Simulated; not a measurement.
Results of a calculation; reference values are marked as such.
Hs+, configuration [Rn] 5f14 6d5 7s2. Code: a radial shooting solver on a logarithmic mesh with Libxc functionals. Model: Dirac Kohn-Sham, PBE, spin-unpolarised, spherical densities, finite nucleus; open shells are shared between the two j in proportion to 2j + 1; Fermi nuclear charge, rms radius 5.97 fm (estimated from 0.836 A^(1/3) + 0.57 fm).

Normalised radial functions P(r) = r R(r) (large component), r in bohr:

```
   r/bohr * 7s1/2, o 6d3/2 (the largest magnitude, 0.82, reaches the edge; | marks zero, & curves that meet)
0.0008689                             o*
 0.001382                             o *
 0.002198                             o *
 0.003524                             o *
 0.005604                             o *
 0.008913                             o*
  0.01418                            *|o
  0.02273                          *  | o
  0.03614                           * |   o
  0.05748                             | *   o
  0.09216                             |   *o
   0.1466                         o*  |
   0.2331                     o   *   |
   0.3707                             |     o *
   0.5944                          *  |         o
   0.9453                o *          |
    1.503  o                          |           *
     2.41           o                 |                       *
    3.833                       o     |           *
    6.097                            o| *
```

7s1/2: eigenvalue -15.689 eV, 6 radial nodes at r = 0.0111, 0.0480, 0.125, 0.270, 0.552, 1.22 bohr, <r> = 2.61 bohr, 90 % of the charge inside 3.77 bohr. 6d3/2: eigenvalue -15.456 eV, 3 radial nodes at r = 0.121, 0.313, 0.750 bohr, <r> = 1.88 bohr, 90 % of the charge inside 2.85 bohr.

Time and hardware: the run behind this took 0.16 s of wall time on one thread (processor not recorded).
